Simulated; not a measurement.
Effect of the nuclear size on the francium ion Fr2+, [Hg] 6p5. Calculated with a radial shooting solver on a logarithmic mesh with Libxc functionals: Dirac Kohn-Sham, PBE, spin-unpolarised, spherical densities, finite nucleus; open shells fill j = l - 1/2 first; Fermi nuclear charge, rms radius 5.6951 fm. The rms radius is varied about that value; shifts are against it.

rms radius (fm)  total energy shift (eV)  density at nucleus (e/bohr^3)  1s1/2 shift (meV)  2s1/2 shift (meV)  5p1/2 shift (meV)  6s1/2 shift (meV)  6p1/2 shift (meV)  6p3/2 shift (meV)  7s1/2 (empty) shift (meV)
5.0572                             -46.8                      4.335e+06             -18400              -2940             -0.162              -6.81              0.295              0.728                      -1.25
5.2509                             -32.9                      4.255e+06             -12900              -2070             -0.115              -4.78              0.207              0.511                     -0.877
5.6951                                 0                      4.087e+06              0.000              0.000              0.000              0.000              0.000              0.000                      0.000
6.0368                              26.2                       3.97e+06              10300               1650              0.096               3.81             -0.164             -0.408                      0.698
6.817                               89.0                      3.736e+06              35000               5580              0.339               12.9             -0.555              -1.38                       2.37

Slopes of the eigenvalues against <r^2> in GHz/fm^2, as finite differences over the two radii next to the reference (eigenvalue slopes, not the field-shift constants of lines): 1s1/2 634000, 2s1/2 101000, 5p1/2 5.75, 6s1/2 234, 6p1/2 -10.1, 6p3/2 -25.1, 7s1/2 (empty) 42.9.

Timing: 5 timed runs behind this needed 0.14 s of wall time each, on one thread (processor not recorded).
